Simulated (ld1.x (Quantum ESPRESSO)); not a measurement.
## Cutoff test, actinium (Ac), TM

Ac (Z = 89), norm-conserving Troullier–Martins (Kleinman–Bylander form), made with ld1.x (Quantum ESPRESSO) 7.5 (PBE, fully relativistic). Core [Xe] 4f14 5d10 6s2, reference 6p6 6d2 7s1 7p0. Waves: 7s (bound): rc 2.75 bohr; 6p (bound): rc 2.65 bohr; 6d (bound): rc 4.15 bohr; 5f channel at 0.1 Ry: rc 3.30 bohr. Local part: all-electron potential smoothed inside 3.55 bohr (lloc = -1). Core correction: Bessel-smoothed model core inside 2.00 bohr.

Open shells are filled in proportion to 2j + 1 (rel_dist='average').

The pseudo-atom Hamiltonian at the reference potential is diagonalised in spherical Bessel functions j_l(qr) that vanish at 20 bohr, with q² up to the cutoff. All-electron valence levels (Ry): 7s -0.2682, 6p1/2 -1.7871, 7p1/2 -0.1027, 6p3/2 -1.2993, 7p3/2 -0.0710, 6d3/2 -0.1513, 6d5/2 -0.1258.

Q: How do the lowest levels (Ry) of each channel move with the cutoff, and are there ghosts?

A:

| cutoff (Ry) | s #1 | s #2 | s #3 | p1/2 #1 | p1/2 #2 | p3/2 #1 | p3/2 #2 | d3/2 #1 | d3/2 #2 | d5/2 #1 | d5/2 #2 | f5/2 #1 | f7/2 #1 | Σ f·Δε (mRy) |
| --- | --- | --- | --- | --- | --- | --- | --- | --- | --- | --- | --- | --- | --- | --- |
| 8 | -0.4449 | -0.2562 | -0.0018 | -1.7789 | -0.0988 | -1.2863 | -0.0715 | -0.1506 | 0.0409 | -0.1255 | 0.0435 | 0.0833 | 0.0833 | 81.5 |
| 10 | -0.4805 | -0.2653 | -0.0025 | -1.7825 | -0.0995 | -1.2881 | -0.0716 | -0.1512 | 0.0409 | -0.1258 | 0.0435 | 0.0833 | 0.0832 | 57.1 |
| 15 | -0.4879 | -0.2667 | -0.0026 | -1.7852 | -0.0995 | -1.2979 | -0.0717 | -0.1513 | 0.0409 | -0.1258 | 0.0435 | 0.0829 | 0.0828 | 10.9 |
| 18 | -0.4879 | -0.2667 | -0.0026 | -1.7865 | -0.0996 | -1.2988 | -0.0717 | -0.1513 | 0.0409 | -0.1258 | 0.0435 | 0.0823 | 0.0823 | 4.8 |
| 21 | -0.4883 | -0.2668 | -0.0026 | -1.7870 | -0.0996 | -1.2989 | -0.0717 | -0.1513 | 0.0409 | -0.1258 | 0.0435 | 0.0804 | 0.0808 | 3.5 |
| 25 | -0.4894 | -0.2672 | -0.0027 | -1.7870 | -0.0996 | -1.2990 | -0.0717 | -0.1513 | 0.0409 | -0.1258 | 0.0435 | 0.0611 | 0.0730 | 2.5 |
| 35 | -0.4912 | -0.2679 | -0.0027 | -1.7871 | -0.0996 | -1.2993 | -0.0717 | -0.1513 | 0.0409 | -0.1258 | 0.0435 | 0.0405 | 0.0634 | 0.4 |
| 40 | -0.4914 | -0.2680 | -0.0027 | -1.7871 | -0.0996 | -1.2993 | -0.0717 | -0.1513 | 0.0409 | -0.1258 | 0.0435 | 0.0402 | 0.0633 | 0.3 |
| 400 | -0.4921 | -0.2682 | -0.0028 | -1.7871 | -0.0996 | -1.2993 | -0.0717 | -0.1513 | 0.0409 | -0.1258 | 0.0435 | 0.0401 | 0.0632 | 0.0 |

Result: ghost state, extra bound levels that the all-electron valence spectrum of the same l lacks: s at -6.7 eV (a true bound ghost makes a file unfit for plane-wave use); 10 mRy is reached at 18 Ry and 1 mRy at 30 Ry.

Timing: the calculation behind this took 2.3 s (wall time) on one thread (processor not recorded).
